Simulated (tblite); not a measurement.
Compound: C10H9FO.
Cartesian coordinates in Å at the GFN2-xTB level; atoms count from 1:
```xyz
21
C10H9FO angstrom
C     -0.5297   -2.5397    1.1031
C     -0.2631   -1.2884    0.6972
C      1.1092   -0.8608    0.4868
C      1.5056    0.1668   -0.2779
C      2.8892    0.5085   -0.4741
C      3.3142    1.5154   -1.2349
F      2.4686    2.3207   -1.8992
C     -1.3569   -0.3535    0.4587
C     -1.4370    1.0123    0.5616
C     -2.7769    1.3563    0.2744
C     -3.4164    0.1826    0.0192
O     -2.5730   -0.8526    0.1344
H      0.2571   -3.2526    1.2795
H     -1.5399   -2.8802    1.2449
H      1.8589   -1.4850    0.9572
H      0.7829    0.7766   -0.7995
H      3.6358   -0.0890    0.0270
H      4.3444    1.7932   -1.3979
H     -0.6516    1.6857    0.8366
H     -3.1993    2.3399    0.2601
H     -4.4309   -0.0392   -0.2474
```

Method: GFN2-xTB as coded in tblite; computed harmonic values from a numerical Hessian at the method's own geometry, unscaled. The method is semi-empirical: single wavenumbers can be off by several per cent or more. One conformer, not necessarily the lowest.

Harmonic wavenumbers (cm⁻¹): 42.6, 47.5, 70.9, 125.7, 149.3, 184.5, 214.2, 237.2, 310.1, 373.4, 434.8, 539.3, 568.8, 587.5, 598.3, 640.2, 689.9, 710.5, 765.0, 768.5, 811.2, 829.8, 851.9, 860.5, 870.0, 875.2, 925.0, 967.3, 1009.7, 1012.3, 1047.9, 1096.8, 1122.5, 1145.5, 1172.4, 1190.9, 1223.6, 1248.9, 1289.5, 1314.9, 1332.2, 1375.3, 1397.5, 1470.7, 1566.2, 1618.5, 1633.4, 1664.1, 3049.9, 3082.2, 3091.9, 3102.6, 3113.5, 3147.4, 3166.6, 3183.4, 3192.8.

A = 1551, B = 509.6, C = 398.2 MHz; mass 164.064 u (most abundant isotopes); point group C1, symmetry number 1.

Question: What is the zero-point energy?

Answer: Half the sum of the wavenumbers: 34556 cm⁻¹ = 413.38 kJ/mol.

Question: Give the ideal-gas entropy at 298.15 K and 1 bar in the rigid-rotor, harmonic-oscillator model (classical rotation).

Answer: Translation 172.46, rotation 130.97, vibration 145.32: S = 448.7 J/(mol K).

Question: And Cp and H(298.15 K) − H(0)?

Answer: Cp = 184.16 J/(mol K), of which vibrations give 150.90 (their classical limit is 57 R = 473.9); H(298.15 K) − H(0) = 32.21 kJ/mol without the zero-point energy, 22.29 from vibrations.

Question: How do the functions run with temperature in this model?

Answer: 
```json
{"T (K)": "100", "S (J/(mol K))": "313.7", "Cp (J/(mol K))": "85.8", "H − H(0) (kJ/mol)": "5.99", "G − H(0) (kJ/mol)": "-25.39", "ln q(vib)": "2.41"}
{"T (K)": "200", "S (J/(mol K))": "386.6", "Cp (J/(mol K))": "131.2", "H − H(0) (kJ/mol)": "16.76", "G − H(0) (kJ/mol)": "-60.56", "ln q(vib)": "5.52"}
{"T (K)": "300", "S (J/(mol K))": "449.9", "Cp (J/(mol K))": "185.2", "H − H(0) (kJ/mol)": "32.55", "G − H(0) (kJ/mol)": "-102.42", "ln q(vib)": "8.54"}
{"T (K)": "500", "S (J/(mol K))": "567.8", "Cp (J/(mol K))": "278.5", "H − H(0) (kJ/mol)": "79.50", "G − H(0) (kJ/mol)": "-204.38", "ln q(vib)": "14.60"}
{"T (K)": "800", "S (J/(mol K))": "718.6", "Cp (J/(mol K))": "360.8", "H − H(0) (kJ/mol)": "176.72", "G − H(0) (kJ/mol)": "-398.13", "ln q(vib)": "23.41"}
{"T (K)": "1000", "S (J/(mol K))": "802.9", "Cp (J/(mol K))": "394.2", "H − H(0) (kJ/mol)": "252.42", "G − H(0) (kJ/mol)": "-550.47", "ln q(vib)": "28.87"}
```

q(vib) and H(0) count from the zero-point level.

Question: Blend soft modes into free rotors: weight 1/[1 + (100 cm⁻¹/ν̃)⁴] for the oscillator and the rest for a rotor with moment μB/(μ + B), μ = h/(8π²ν), B = 10⁻⁴⁴ kg m². What vibrational entropy results?

Answer: 130.59 J/(mol K) in place of 145.32, which changes −T·S at 298.15 K by +4.39 kJ/mol.

Hindered rotation and anharmonicity are outside this model. Other conformers, if any are populated, would add a mixing term that is left out. The structure is chiral; the term R ln 2 for an equal mix with its mirror image is left out.

The run took 0.84 s on Arm Neoverse V2, one thread (shared host). This covers the Hessian and the dipole derivatives.
